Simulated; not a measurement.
Reactions of `C#[C][GeH2][OH]`.

Program: an electronic-structure code. Geometries: PBE0-D4/def2-TZVP. ΔE: electronic, gas phase. CCSD(T)/CBS is the MP2 limit (def2-TZVPP, def2-QZVPP) plus CCSD(T) − MP2 in def2-TZVPP, frozen cores. This one scheme is used for every species. Double bonds are as drawn, so ΔE can hold a change between cis and trans. Functionals use def2-TZVPP. For Ga, Ge outer-core shells are correlated without core-valence functions, which leaves a few kJ/mol of doubt a bond. Scalar relativity is left out up to krypton. Each species was taken in one conformer, which may not be the lowest.

```tsv
reaction	CCSD(T)/CBS(def2) (kcal/mol)
`C#[C][GeH2][OH]` + `N[SiH](O)O` → `[OH][GeH2][NH][SiH](O)O` + `C#C`	-5.7
`C#[C][GeH2][OH]` + `[SiH3][SiH2][SiH3]` → `C#[C][GeH2][SiH3]` + `O[SiH2][SiH3]`	?
`C#[C][GeH2][OH]` + `O[SiH3]` → `[OH][GeH2][O][SiH3]` + `C#C`	?
`C#[C][GeH2][OH]` + `N[Si](N)(F)[SiH3]` → `C#[C][GeH2][F]` + `N[Si](N)(O)[SiH3]`	3.3
`C#[C][GeH2][OH]` + `COC(=O)O` → `C#COC(=O)OC` + `[OH][GeH3]`	35.5
`C#[C][GeH2][OH]` + `F/C=[CH]/[GeH3]` → `C#[C][GeH3]` + `O/C(F)=[CH]\[GeH3]`	?
`C#[C][GeH2][OH]` + `N=CO` → `C#C/N=C/O` + `[OH][GeH3]`	17.2
`C#[C][GeH2][OH]` + `[NH2][GaH2]` → `C#[C][GeH2][GaH][NH2]` + H₂O	-6.0
`C#[C][GeH2][OH]` + CH₃NH₂ → `C[NH][GeH2][OH]` + `C#C`	-0.6
```

Question: Fill in the missing values. (Estimate.)

Answer: Computed: `C#[C][GeH2][OH]` + `[SiH3][SiH2][SiH3]` → `C#[C][GeH2][SiH3]` + `O[SiH2][SiH3]`: -15.5 kcal/mol; `C#[C][GeH2][OH]` + `O[SiH3]` → `[OH][GeH2][O][SiH3]` + `C#C`: -9.9 kcal/mol; `C#[C][GeH2][OH]` + `F/C=[CH]/[GeH3]` → `C#[C][GeH3]` + `O/C(F)=[CH]\[GeH3]`: +15.3 kcal/mol.

Largest T1 diagnostic: 0.015, for `C#C/N=C/O`.

Wall times of runs on species here (3 to 13 atoms): PBE0-D4/def2-TZVPP single point (25 runs), 0.2 to 12 s each on 2 to 4 threads, plus one NVIDIA H100 GPU for 3 of the runs; PBE0-D4/def2-TZVP vibrational analysis (18 runs), 0.8 s to 4.5 min each on 2 to 4 threads. They ran on various AMD EPYC, Arm Neoverse and Intel Xeon processors (where recorded). Some hosts and some GPUs were shared, so the times are rough. The program was a development build.
